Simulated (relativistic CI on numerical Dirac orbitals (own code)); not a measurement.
# One change at a time: Md⁷⁸⁺

Base calculation: Dirac-Coulomb-Breit CI, orbitals from a KLI potential per configuration, model QED, unscaled Slater integrals.

Configurations in the expansion (outside the closed core [Ne]): 3s2.3p6.3d5, 3s2.3p5.3d6, 3s2.3p4.3d7, 3s.3p6.3d6, 3p6.3d7, 3s.3p5.3d7, 3s2.3p6.3d4.4s, 3s2.3p6.3d4.4p, 3s2.3p4.3d6.4s, 3s2.3p5.3d5.4s, 3s2.3p6.3d4.4f, 3s2.3p6.3d3.4s2, 3s.3p6.3d5.4s. Levels of other configurations are missing.

Variants: (1) P86 correlation estimate; (2) only the first 3 configurations. Shifts of the energy above 3s2.3p6.3d5 2D_5/2, in eV, for the lowest level and the first level of each name with at least 55 % of one term (blank where a level changes its place among those of its configuration and J or its character, or is not in the variant):

```
               Level     Base   Δ(1)   Δ(2)
  3s2.3p6.3d5 2D_5/2     0.00   0.00   0.00
  3s2.3p6.3d5 2D_3/2   359.51   0.00  -0.01
  3s2.3p6.3d5 4G_9/2   607.30   0.00  -0.19
 3s2.3p6.3d5 2I_13/2   609.04   0.00  -0.41
  3s2.3p6.3d5 4D_1/2   618.48   0.00  +0.04
  3s2.3p6.3d5 2G_7/2   630.09   0.00  +0.04
  3s2.3p6.3d5 4F_5/2   635.65   0.00  -0.12
  3s2.3p6.3d5 2P_3/2   682.60   0.00  +0.19
3s2.3p5.3d6 4H°_13/2  1074.80  +0.43  -0.29
3s2.3p5.3d6 4I°_15/2  1085.17  +0.43  -0.52
```

At this charge energies of transitions that change n are usually good to better than 1 %, and those within a shell (Δn = 0) to a few per cent.

Ionisation energy from the two ground configurations alone: base 10407.1 eV; P86 correlation estimate 10409.3 eV. The NIST ASD value (theoretical) is 10410 eV.

LS names give the leading component of a level, which can be under half, so a name can repeat, a term be missing and a line seem to break the LS rules.

Timing: 3 timed runs behind this took 0.41 to 2.4 s of wall time each, on one thread (processor not recorded).
